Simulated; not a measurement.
Reactions of C3H10Ge, SMILES `CC[CH2][GeH3]`.

Isolated molecules relaxed with PBE0-D4/def2-TZVP; ΔE leaves out vibrations. CCSD(T)/CBS is the MP2 limit (def2-TZVPP, def2-QZVPP) plus CCSD(T) − MP2 in def2-TZVPP, frozen cores. This one scheme is used for every species, atoms too. For atomizations the MP2-based limit and the directly extrapolated one differ by several kJ/mol either way, and by 10 to 25 for some Ge, Se and Sn compounds, so smaller differences from it don't rank the levels. DFT in def2-TZVPP. No spin–orbit coupling; open shells (•) take unrestricted orbitals. Spin–orbit coupling would lower the free atoms: a little for C; clearly for Ge. def2 core potentials past Kr. Bonds to Ge, I are less sure, by a few kJ/mol each and by 10 to 20 or more in all where they break to atoms, as the def2 sets lack core-valence functions. Scalar relativity is left out up to krypton. Each species was taken in one conformer, which may not be the lowest.

```csv
reaction,ωB97M-V (kcal/mol),PBE0-D4 (kcal/mol),PBE-D4 (kcal/mol)
`CC[CH2][GeH3]` → `C[CH2][GeH2][CH3]`,-6.8,-6.6,-6.7
`CC[CH2][GeH3]` + `BS` → `B[S][GeH3]` + propane,-14.0,-14.7,-14.5
`CC[CH2][GeH3]` → 3 C• + Ge• + 10 H•,1184.6,1185.8,1193.5
`CC[CH2][GeH3]` + `CS[SiH2]I` → `[GeH3][S][SiH2]I` + `CCCC`,-17.8,-18.2,-17.1
`CC[CH2][GeH3]` → propane + `[GeH2]`,33.7,37.2,35.1
```

(1) Give the CCSD(T)/CBS values in the same order. (Estimate.)

Largest T1 diagnostic: 0.015, for `BS`.

Answers

(1) Computed: -6.9, -13.3, 1187.5, -17.6, 36.7 kcal/mol.

Wall-clock times of runs on species here (3 to 14 atoms): PBE0-D4/def2-TZVPP single point (9 runs), 0.55 to 3.5 s each; PBE0-D4/def2-TZVP vibrational analysis (9 runs), 3 s to 3.1 min each. They ran on 2 to 4 threads of various AMD EPYC, Arm Neoverse and Intel Xeon processors (where recorded). Some hosts were shared, and the program was a development build.
